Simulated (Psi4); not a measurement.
CH3BBr2O, singlet, geometry from GFN2-xTB.

Here is a job for Psi4.
```
memory 2 GB

molecule mol {
0 1
  B    -0.090765   -0.271351   -0.268725
  Br   -0.377839   -1.094344    1.403351
  Br    0.521026    1.531412   -0.335769
  O    -0.333587   -1.002110   -1.332211
  C    -0.218058   -0.680631   -2.700907
  H     0.487567   -1.378593   -3.152712
  H    -1.198824   -0.806591   -3.160707
  H     0.130580    0.345216   -2.845214
}

set basis cc-pvdz
set reference rks

energy('b3lyp')
print_variables()
```

Task: What does this run give for the nuclear repulsion energy, dipole moment, total energy, number of basis functions?

Result: 
* **nuclear repulsion energy**: 548.9600 Eh
* **dipole moment**: 2.59 D
* **total energy**: -5288.1499 Eh
* **number of basis functions**: 111
